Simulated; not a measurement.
Results of a calculation; reference values are marked as such.
Pa, 91 electrons, occupied as [Hg] 5f2 6p5.5 6d1.5 7s2 (fractional occupations, a model configuration). Level of theory: Dirac Kohn-Sham, BLYP, spin-unpolarised, spherical densities, point nucleus; open shells are shared between the two j in proportion to 2j + 1 (a radial shooting solver on a logarithmic mesh with Libxc functionals).

Unscreened Slater integrals over Kohn-Sham orbitals (cm^-1). Large and small components are both included.

integral,value
"F0(6d5/2,6d5/2)",60283
"F2(6d5/2,6d5/2)",30672
"F4(6d5/2,6d5/2)",19992
"F0(6d5/2,5f7/2)",75150
"F2(6d5/2,5f7/2)",25492
"F4(6d5/2,5f7/2)",13970
"G1(6d5/2,5f7/2)",18527
"G3(6d5/2,5f7/2)",12768
"G5(6d5/2,5f7/2)",9321.0
"F0(6d5/2,6d3/2)",62116
"F2(6d5/2,6d3/2)",31631
"G2(6d5/2,6d3/2)",31558
"G4(6d5/2,6d3/2)",20609
"F0(6d5/2,5f5/2)",75602
"F2(6d5/2,5f5/2)",25000
"F4(6d5/2,5f5/2)",13539
"G1(6d5/2,5f5/2)",17263
"G3(6d5/2,5f5/2)",12075
"G5(6d5/2,5f5/2)",8861.3
"F0(5f7/2,5f7/2)",126390
"F2(5f7/2,5f7/2)",60786
"F4(5f7/2,5f7/2)",38952
"F6(5f7/2,5f7/2)",28328
"F0(5f7/2,6d3/2)",78945
"F2(5f7/2,6d3/2)",28056
"G3(5f7/2,6d3/2)",14613
"G5(5f7/2,6d3/2)",10646
"F0(5f7/2,5f5/2)",128460
"F2(5f7/2,5f5/2)",61911
"F4(5f7/2,5f5/2)",39712
"G2(5f7/2,5f5/2)",61852
"G4(5f7/2,5f5/2)",39682
"G6(5f7/2,5f5/2)",28873
"F0(6d3/2,6d3/2)",64128
"F2(6d3/2,6d3/2)",32825
"F0(6d3/2,5f5/2)",79463
"F2(6d3/2,5f5/2)",27580
"G1(6d3/2,5f5/2)",20037
"G3(6d3/2,5f5/2)",13892
"F0(5f5/2,5f5/2)",130610
"F2(5f5/2,5f5/2)",63128
"F4(5f5/2,5f5/2)",40542

Cost: the run behind this took 0.31 s on one thread (processor not recorded).
